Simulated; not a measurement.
Values are calculated unless marked as measured or tabulated.
Kinetic energies: the exact non-interacting value of the Kohn-Sham orbitals and orbital-free approximations, as 100 (|E| - |E exact|)/|E exact|, negative where the magnitude is too small. Species: Re2+ [Xe] 4f14 5d5; Ce4+ [Xe]; Sr [Kr] 5s2; Xe [Xe]; Ne [Ne]. Level of theory: non-relativistic Kohn-Sham, exchange-only LDA, spin-polarised, spherical densities, point nucleus (a radial shooting solver on a logarithmic mesh with Libxc functionals). Every spin shell is full or empty, so the densities are truly spherical. Functionals are evaluated on that one density, not self-consistently.

functional          Re2+     Ce4+       Sr       Xe       Ne
exact (hartree)  15771.9  8555.05  3126.00  7223.66  127.491
Thomas-Fermi       -4.75    -5.13    -5.77    -5.19    -8.61
von Weizsacker    -63.81   -60.40   -54.52   -59.52   -29.88
TF + vW           +31.44   +34.47   +39.71   +35.29   +61.51
TF + vW/9          -0.73    -0.73    -0.71    -0.69    -0.82
TF + vW/5          +2.49    +2.79    +3.33    +2.91    +5.42
LC94               -0.02    +0.01    +0.05    +0.05    -0.24
revAPBEK           +0.15    +0.22    +0.33    +0.27    +0.38
Perdew 92          -0.72    -0.72    -0.70    -0.68    -0.80
Thakkar            -0.80    -0.68    -0.49    -0.62    -0.27
Pearson            -0.89    -0.93    -1.03    -0.91    -2.58
DePristo-Kress     -0.23    -0.17    -0.08    -0.12    -0.47
Ernzerhof          -0.51    -0.47    -0.39    -0.43    +0.07

Time and hardware: 5 timed runs behind this needed 0.09 to 0.24 s of wall time each (median 0.19 s), on one thread (processor not recorded).
